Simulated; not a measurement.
Sc7+, 14 electrons, occupied as [He] 2s1 2p6 3s2 3p3 (not the ground configuration). Method: scalar-relativistic Kohn-Sham, LDA (Slater exchange, Perdew-Wang correlation), spin-polarised, spherical densities, finite nucleus; open shells are filled with parallel spins first; Fermi nuclear charge, rms radius 3.5459 fm; computed with a radial shooting solver on a logarithmic mesh with Libxc functionals.

Unscreened Slater integrals over Kohn-Sham orbitals (hartree). They are taken over the spin-up orbitals.

integral,value
"F0(3p,3p)",0.94445
"F2(3p,3p)",0.48016
"F0(3p,3s)",0.95077
"G1(3p,3s)",0.63295
"F0(3p,2p)",1.2651
"F2(3p,2p)",0.27948
"G0(3p,2p)",0.11325
"G2(3p,2p)",0.11936
"F0(3p,2s)",1.2375
"G1(3p,2s)",0.087627
"F0(3s,3s)",0.95833
"F0(3s,2p)",1.2628
"G1(3s,2p)",0.11612
"F0(3s,2s)",1.2426
"G0(3s,2s)",0.092438
"F0(2p,2p)",3.0408
"F2(2p,2p)",1.4294
"F0(2p,2s)",2.8193
"G1(2p,2s)",1.6394
"F0(2s,2s)",2.6750

Derived for the open shells (J is the average intra-shell exchange parameter used in DFT+U). 3p: J = F2/5 = 0.09603 hartree.

Timing: the calculation behind this took 0.06 s on one thread (processor not recorded).
